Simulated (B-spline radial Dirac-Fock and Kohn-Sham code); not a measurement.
Compton profile of Hs³⁴⁺

System: the Hs³⁴⁺ ion, [Xe] 4f14 5d6 (predicted ground configuration).

These are calculated numbers from a radial finite-basis atomic code; the model is the impulse approximation on configuration-average Dirac-Fock orbitals. pz is in atomic units of momentum; subshell profiles are per electron, for a selection of subshells; open shells are spread over both j values by their weights.

```
 pz   J total   J 3p3/2   J 4p1/2   J 5p3/2   J 5d5/2
2.6     3.155    0.0308    0.0530    0.0867    0.0846
3.8     2.713    0.0306    0.0503    0.0498    0.0675
5.4     2.146    0.0299    0.0427    0.0178    0.0325
7.8     1.619    0.0275    0.0264    0.0125   0.00816
 11     1.111    0.0218   0.00971   0.00574   0.00656
 16    0.6006    0.0112   0.00407   0.00155   0.00171
 23    0.2999   0.00306   0.00307  0.000892  0.000598
 33    0.1345   0.00139  0.000646  0.000138  0.000387
 48   0.05245   0.00109  0.000221  0.000102  8.00e-05
 69   0.01969  0.000377  0.000161  3.94e-05  8.30e-06
 99  0.007621  7.18e-05  5.80e-05  7.51e-06    < 1e-6
```

Task: What is the peak value J(0), and which subshell contributes most to it?

Result: J(0) = 3.555. The 5p3/2 subshell gives the largest part, 13 %.

Mean momentum ⟨p⟩ by subshell (a.u.): 1s1/2 159, 2s1/2 56.1, 2p1/2 71.7, 2p3/2 50.1, 3s1/2 26.6, 3p1/2 31.6, 3p3/2 25.2, 3d3/2 30.2, 3d5/2 28.6, 4s1/2 14.4, 4p1/2 16.3, 4p3/2 13.8, 4d3/2 15.6, 4d5/2 14.9, 4f5/2 16.7, 4f7/2 16.4, 5s1/2 8.24, 5p1/2 8.98, 5p3/2 7.96, 5d3/2 8.62, 5d5/2 8.37.
